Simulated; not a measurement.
Species: Fl. Configuration: [Rn] 5f14 6d10 7s2 7p2 (a chosen configuration; the ground configuration is not known). Calculated with a radial shooting solver on a logarithmic mesh with Libxc functionals: non-relativistic Kohn-Sham, PBE, spin-polarised, spherical densities, point nucleus; open shells are filled with parallel spins first (spin-orbit coupling, left out, can overturn this in heavy ions); relativity is left out, which matters for an element this heavy.

Radial electron density D(r) = 4 pi r^2 rho(r):

| r (bohr) | D(r) (e/bohr) | spin D(r) |
|---|---|---|
| 0.0006111 | 4.397 | -0.00000580 |
| 0.0007172 | 5.911 | -0.00000775 |
| 0.0008416 | 7.912 | -0.0000103 |
| 0.0009955 | 10.69 | -0.0000138 |
| 0.001168 | 14.15 | -0.0000180 |
| 0.001371 | 18.61 | -0.0000232 |
| 0.001622 | 24.60 | -0.0000296 |
| 0.001903 | 31.77 | -0.0000366 |
| 0.002233 | 40.59 | -0.0000435 |
| 0.002621 | 51.18 | -0.0000490 |
| 0.0031 | 64.24 | -0.0000502 |
| 0.003638 | 78.33 | -0.0000414 |
| 0.00427 | 93.56 | -0.0000141 |
| 0.005051 | 109.9 | 0.0000502 |
| 0.005927 | 124.5 | 0.000169 |
| 0.006956 | 136.9 | 0.000376 |
| 0.008228 | 145.8 | 0.000737 |
| 0.009656 | 149.4 | 0.00127 |
| 0.01133 | 148.4 | 0.00205 |
| 0.0134 | 144.2 | 0.00317 |
| 0.01573 | 140.8 | 0.00449 |
| 0.01846 | 142.3 | 0.00591 |
| 0.02184 | 153.0 | 0.00716 |
| 0.02562 | 172.1 | 0.00760 |
| 0.03007 | 195.3 | 0.00675 |
| 0.03557 | 214.9 | 0.00418 |
| 0.04174 | 220.8 | 0.000678 |
| 0.04899 | 213.0 | -0.00217 |
| 0.05795 | 200.0 | -0.00196 |
| 0.068 | 197.0 | 0.00258 |
| 0.0798 | 208.9 | 0.00927 |
| 0.09365 | 223.9 | 0.0127 |
| 0.1108 | 221.3 | 0.00832 |
| 0.13 | 196.8 | 0.000307 |
| 0.1526 | 172.1 | -0.000537 |
| 0.1805 | 170.1 | 0.0112 |
| 0.2118 | 180.7 | 0.0211 |
| 0.2485 | 169.7 | 0.0142 |
| 0.294 | 125.3 | 0.000387 |
| 0.345 | 84.26 | 0.00876 |
| 0.4049 | 73.62 | 0.0340 |
| 0.4789 | 82.10 | 0.0351 |
| 0.562 | 78.95 | 0.00542 |
| 0.6595 | 59.35 | 0.00156 |
| 0.7802 | 38.30 | 0.0575 |
| 0.9156 | 28.13 | 0.106 |
| 1.074 | 23.97 | 0.0761 |
| 1.271 | 19.38 | -0.0108 |
| 1.492 | 13.59 | -0.0276 |
| 1.75 | 8.355 | 0.0984 |
| 2.07 | 4.793 | 0.346 |
| 2.43 | 3.018 | 0.581 |
| 2.851 | 2.079 | 0.714 |
| 3.346 | 1.447 | 0.694 |
| 3.958 | 0.9022 | 0.537 |
| 4.645 | 0.4973 | 0.341 |
| 5.451 | 0.2329 | 0.179 |
| 6.448 | 0.08789 | 0.0744 |
| 7.567 | 0.02885 | 0.0262 |
| 8.88 | 0.007562 | 0.00719 |
| 10.5 | 0.001375 | 0.00134 |
| 12.33 | 0.0001949 | 0.000193 |

D(r) has 5 maxima, at r = 0.0100, 0.0411, 0.101, 0.219, 0.507 bohr, and minima at 0.0165, 0.0648, 0.168, 0.395 bohr, inside which lie 1.87, 11.35, 31.97, 61.97 electrons.

Time and hardware: the calculation behind this needed 0.37 s on one thread (processor not recorded).
